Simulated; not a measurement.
```yaml
crystal:
  periodic: [false, false, false]
  atoms:
    - {symbol: B, position_ang: [0.146127, 0.808532, -0.785679]}
    - {symbol: C, position_ang: [0.314949, 1.028666, 0.744636]}
    - {symbol: Si, position_ang: [0.267129, -0.877999, 0.594284]}
    - {symbol: C, position_ang: [-0.740234, -0.455145, -0.976272]}
    - {symbol: H, position_ang: [0.954902, 1.169586, -1.592888]}
    - {symbol: H, position_ang: [-0.608304, 1.209821, 1.305245]}
    - {symbol: H, position_ang: [1.138571, 1.607376, 1.150013]}
    - {symbol: H, position_ang: [1.569013, -1.553930, 0.378812]}
    - {symbol: H, position_ang: [-0.493964, -1.574036, 1.661093]}
    - {symbol: H, position_ang: [-0.732100, -1.023169, -1.900865]}
    - {symbol: H, position_ang: [-1.750689, -0.396599, -0.557879]}
basis:
  gaussian: {orbitals: "6-311G**", fitting: {mean_field: cc-pVTZ-jkfit}}
hamiltonian: {xc: {name: SPW92}}
output: {forces: true}
```

```sh
$ dft run in.yaml --threads 2 --pin off --events-out ev --progress --plain --max-ram 4352MiB
```

Task: How does the program answer? (An estimate is asked.)

Result: the program gave: The program refused the input.
```
Error: <dir> can't be read: No such file or directory (os error 2)
```
